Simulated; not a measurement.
All-electron atom: I II in [Kr] 4d10 5s2 5p4.

Method: scalar-relativistic Kohn-Sham, BLYP, spin-unpolarised, spherical densities, point nucleus; computed with a radial shooting solver on a logarithmic mesh with Libxc functionals.

Energy parts (eV):
total: -193654.236
kinetic: 203284.757
electron-nucleus: -468075.799
Hartree: 76072.531
exchange-correlation: -4935.724

Orbitals (lengths in bohr, moments of r in powers of bohr; r(max) is where P^2 peaks; r(90%) holds 90 % of the orbital's charge):
orbital  occ.  eigenvalue (eV)      <r>  r(90%)   r(max)      <r^4>
1s          2        -32999.47  0.02722  0.0490  0.01754  2.641e-06
2s          2        -5106.526   0.1172   0.181  0.09911  0.0004501
2p          6        -4584.549   0.1025   0.167  0.07947  0.0003254
3s          2        -1037.911   0.3141   0.462   0.2857    0.01934
3p          6        -868.8046   0.3122   0.468   0.2794    0.02032
3d         10        -615.4707   0.2886   0.453   0.2317    0.01775
4s          2        -189.8355   0.7398    1.07   0.6802     0.5633
4p          6        -136.8244   0.7919    1.16   0.7147     0.7789
4d         10         -59.5716   0.9208    1.40   0.7777      1.694
5s          2         -26.1160    1.919    2.79    1.685      26.26
5p          4         -15.1815    2.330    3.46    1.976      61.51
6s          0          -5.3110    5.103    7.37    4.554       1268

The highest occupied level is 5p at -15.181 eV. For comparison, the ionisation energy in NIST's Atomic Spectra Database is 19.131 eV (measured). In exact Kohn-Sham theory the highest level is minus the ionisation energy, but local and semilocal functionals leave it too shallow, through self-interaction and a potential that decays too fast; potentials with the right tail come closer.

Beside tabulated values, note that spin-unpolarised runs miss the spin-polarisation part of the exchange energy of open shells.

The run behind this took 0.17 s of wall time on one thread of Arm Neoverse N1. The host was shared, so the time is rough.
